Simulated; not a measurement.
# Molecular dynamics of H$_{4}$CN$_{2}$O

The input (input.yaml):

```yaml
crystal:
  lattice:
    - [7.211248, 0.0, 0.0]
    - [0.0, 7.211248, 0.0]
    - [0.0, 0.0, 7.211248]
  atoms:
    - { symbol: C, position: [0.1865452, 0.63754426, 0.92201283] }
    - { symbol: O, position: [0.23608805, 0.74814062, 1.08021073] }
    - { symbol: H, position: [0.13450315, 0.73273534, 0.81487609] }
    - { symbol: H, position: [0.30271472, 0.66983616, 1.16707534] }
    - { symbol: H, position: [0.30693669, 0.56269025, 0.8645412] }
    - { symbol: H, position: [0.07574642, 0.53710219, 0.95478496] }
    - { symbol: C, position: [0.75400118, 0.60622772, 0.44188498] }
    - { symbol: O, position: [0.57500256, 0.53018517, 0.4856577] }
    - { symbol: H, position: [0.73520508, 0.75290906, 0.40432235] }
    - { symbol: H, position: [0.59217016, 0.40417447, 0.52717656] }
    - { symbol: H, position: [0.8509244, 0.59942581, 0.56107263] }
    - { symbol: H, position: [0.81813531, 0.53603418, 0.32238334] }
    - { symbol: C, position: [0.95312133, 0.1599062, 0.32188193] }
    - { symbol: O, position: [0.94186759, -0.02479299, 0.25118215] }
    - { symbol: H, position: [0.81014305, 0.21308298, 0.32781787] }
    - { symbol: H, position: [1.06360154, -0.06874415, 0.21361913] }
    - { symbol: H, position: [1.01303857, 0.16525688, 0.46300119] }
    - { symbol: H, position: [1.03400057, 0.25264172, 0.23108185] }
    - { symbol: "N", position: [0.67851692, 0.85228289, 0.90747896] }
    - { symbol: "N", position: [0.68468255, 0.70328179, 0.94127839] }
    - { symbol: "N", position: [0.40034619, -0.03505004, 0.45708384] }
    - { symbol: "N", position: [0.47396951, 0.0875796, 0.51584944] }
    - { symbol: "N", position: [0.13688088, 0.14520797, 0.92183029] }
    - { symbol: "N", position: [0.08805617, 0.08989542, 0.78631086] }
basis:
  ecutwfc: 420.0
kpoints:
  mp_grid: { grid: [1, 1, 1] }
hamiltonian:
  xc: pbe
  dispersion: d3bj
scf:
  occupations: { method: fermi_dirac, width: 0.02 }
  lower_state_search: "off"
md:
  timestep: 0.5
  n_steps: 230
  ensemble: nvt_langevin
  temperature: 400.0
  initial_velocities: maxwell_boltzmann
  seed: 770344
  friction: 0.02
```

Run as:

```bash
$ dft run input.yaml --threads 1 --pin off --max-ram 3072MiB --backend cpu --events-out ev --progress --plain --runs-dir out
```

It starts from a partly relaxed structure (largest force component 1.42 eV/Å).

Output, in part (step lines):

```
md step     0: t =     0.00 fs  T =   383.3 K  F+E_penalty+E_count = -4950.97978952 eV  E_kin = 1.189192 eV  (10 SCF iters)
md step     1: t =     0.50 fs  T =   372.3 K  F+E_penalty+E_count = -4950.94695302 eV  E_kin = 1.155103 eV  (9 SCF iters)
md step     2: t =     1.00 fs  T =   339.5 K  F+E_penalty+E_count = -4950.86601768 eV  E_kin = 1.053110 eV  (9 SCF iters)
md step     3: t =     1.50 fs  T =   304.1 K  F+E_penalty+E_count = -4950.76790731 eV  E_kin = 0.943258 eV  (9 SCF iters)
md step     4: t =     2.00 fs  T =   286.6 K  F+E_penalty+E_count = -4950.68082104 eV  E_kin = 0.889084 eV  (9 SCF iters)
md step     5: t =     2.50 fs  T =   256.7 K  F+E_penalty+E_count = -4950.62184624 eV  E_kin = 0.796236 eV  (7 SCF iters)
md step     6: t =     3.00 fs  T =   223.6 K  F+E_penalty+E_count = -4950.59558013 eV  E_kin = 0.693551 eV  (6 SCF iters)
md step     7: t =     3.50 fs  T =   229.3 K  F+E_penalty+E_count = -4950.59821767 eV  E_kin = 0.711437 eV  (6 SCF iters)
[... lines left out ...]
md step   230: t =   115.00 fs  T =   376.1 K  F+E_penalty+E_count = -4950.17605550 eV  E_kin = 1.166841 eV  (8 SCF iters)
```

The steps, from the saved trajectory:

| time (fs) | T (K) | potential energy less start (eV) |
| --- | --- | --- |
| 0.0 | 383 | 0.000 |
| 3.5 | 229 | 0.382 |
| 7.0 | 204 | 0.548 |
| 10.5 | 265 | 0.408 |
| 14.0 | 290 | 0.411 |
| 17.5 | 330 | 0.330 |
| 21.0 | 264 | 0.553 |
| 24.5 | 254 | 0.660 |
| 28.0 | 325 | 0.542 |
| 31.5 | 256 | 0.597 |
| 35.0 | 280 | 0.524 |
| 38.5 | 308 | 0.552 |
| 42.0 | 298 | 0.546 |
| 45.5 | 320 | 0.578 |
| 49.0 | 288 | 0.598 |
| 52.5 | 280 | 0.722 |
| 56.0 | 339 | 0.608 |
| 59.5 | 314 | 0.675 |
| 63.0 | 267 | 0.750 |
| 66.5 | 291 | 0.785 |
| 70.0 | 279 | 0.650 |
| 73.5 | 259 | 0.697 |
| 77.0 | 258 | 0.753 |
| 80.5 | 266 | 0.841 |
| 84.0 | 283 | 0.761 |
| 87.5 | 309 | 0.692 |
| 91.0 | 277 | 0.709 |
| 94.5 | 275 | 0.736 |
| 98.0 | 261 | 0.786 |
| 101.5 | 293 | 0.670 |
| 105.0 | 326 | 0.780 |
| 108.5 | 316 | 0.818 |
| 112.0 | 328 | 0.917 |

All steps were run. The mean temperature of the second half is 28 % below the set value. A run of 0.12 ps of so small a system gives no equilibrium averages. Limits of this set-up: coarse k mesh.

Mean squared displacements from the first frame to the last, about the centre of mass: C 0.20 Å², O 0.08 Å², H 0.37 Å², N 0.29 Å².

Last frame:

```xyz
24
Lattice="7.2112 0.0000 0.0000 0.0000 7.2112 0.0000 0.0000 0.0000 7.2112" Properties=species:S:1:pos:R:3
C 0.941 4.391 7.092
O 1.698 5.090 8.082
H 0.517 5.197 6.469
H 2.026 4.425 8.673
H 1.578 3.775 6.461
H 0.196 3.827 7.637
C 5.599 4.324 2.922
O 4.433 3.633 3.388
H 5.306 5.260 2.507
H 4.651 3.405 4.316
H 6.302 4.456 3.686
H 6.159 3.622 2.225
C 6.827 1.046 2.602
O 6.861 -0.137 1.840
H 5.735 1.192 2.901
H 7.762 -0.289 1.519
H 7.348 1.007 3.543
H 6.987 2.044 2.166
N 5.077 5.937 6.681
N 4.528 5.210 6.047
N 2.742 0.009 2.886
N 3.322 0.542 3.638
N 1.565 0.596 6.408
N 0.683 0.241 5.831
```

Run time: 7.1 min on 1 thread of Arm Neoverse V2, on a shared host, peak memory 0.44 GiB.
